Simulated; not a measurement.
Isolated molecules relaxed with PBE0-D4/def2-TZVP; ΔE leaves out vibrations. CBS: MP2 limit from def2 TZ/QZ plus the TZ coupled-cluster correction, frozen cores. This one scheme is used for every species. Functionals use def2-TZVPP. B3LYP here is the variant with VWN-RPA as its local correlation; programs differ in this. Each species was taken in one conformer, which may not be the lowest.

Consider the redistribution: `C=C=C([SiH3])BF` + `NBF` → `FBBF` + `C=C=C(N)[SiH3]`.

(1) Is it downhill or uphill in electronic energy at CCSD(T)/CBS, and by how much? (An estimate is asked.)

(2) What do these levels give: PBE-D4, r2SCAN-D4, ωB97M-V, PBE, r2SCAN, PBE0, B3LYP, SCS-MP2/def2-TZVPP, CCSD/def2-TZVPP, CCSD(T)/def2-TZVPP, HF/def2-QZVPP, MP2/CBS(def2)? (An estimate is asked.)

Largest T1 diagnostic among the species: 0.014.

## Answers

(1) The calculation gave: Uphill: ΔE = +2.99 eV.

(2) Computed: PBE-D4 2.88, r2SCAN-D4 3.06, ωB97M-V 3.04, PBE 2.87, r2SCAN 3.06, PBE0 2.95, B3LYP 2.96, SCS-MP2/def2-TZVPP 3.03, CCSD/def2-TZVPP 2.99, CCSD(T)/def2-TZVPP 2.99, HF/def2-QZVPP 3.05, MP2/CBS(def2) 3.10 eV.

From PBE to PBE0 (25 % exact exchange), in def2-TZVPP and without D4, ΔE moves by +0.07 eV.

Wall times of runs on species here (6 to 12 atoms): PBE-D4/def2-TZVPP single point (4 runs), 0.45 to 3.2 s each on 2 to 4 threads; CCSD(T)/def2-QZVPP single point, 2.8 min on 2 threads. They ran on AMD EPYC 9R45 or Arm Neoverse V2 (where recorded). Some hosts were shared, so the times are rough. The program was a development build.
